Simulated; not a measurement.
Problem. The mean radii <r> (bohr) of the occupied orbitals of an atom or ion are listed with their occupations. Calculated with a radial shooting solver on a logarithmic mesh with Libxc functionals: Dirac Kohn-Sham, relativistic LDA (MacDonald-Vosko exchange, VWN5 correlation), spin-unpolarised, spherical densities, finite nucleus; Fermi nuclear charge, rms radius of each element as measured or else 0.836 A^(1/3) + 0.57 fm.

orbital     occ.      <r>
1s1/2          2  0.01227
2s1/2          2  0.05058
2p1/2          2  0.04049
2p3/2          4  0.05165
3s1/2          2   0.1321
3p1/2          2   0.1234
3p3/2          4   0.1434
3d3/2          4   0.1230
3d5/2          6   0.1287
4s1/2          2   0.2850
4p1/2          2   0.2819
4p3/2          4   0.3202
4d3/2          4   0.3138
4d5/2          6   0.3249
4f5/2          6   0.3078
4f7/2          8   0.3131
5s1/2          2   0.5800
5p1/2          2   0.5975
5p3/2          4   0.6786
5d3/2          4   0.7431
5d5/2          6   0.7712
6s1/2          2    1.285
6p1/2          2    1.436
6p3/2          4    1.725
5f5/2    4.71429    1.138
7s1/2          2    3.860
5f7/2    6.28571    1.190

Name the element and its charge. Open shells, if any, are shared by 2j + 1.

Solution. Z = 99, einsteinium, charge 0: Es in [Rn] 5f11 7s2. The 1s radius gives Z: for a bare nucleus <r> = (2 gamma + 1)/(2Z) with gamma = sqrt(1 - (Z/c)^2), 0.01203 bohr for Z = 99, and screening makes it slightly larger (0.01227 here). The occupations add up to 99, and the charge is Z minus that.

Run time: the calculation behind this took 0.2 s of wall time on one thread (processor not recorded).
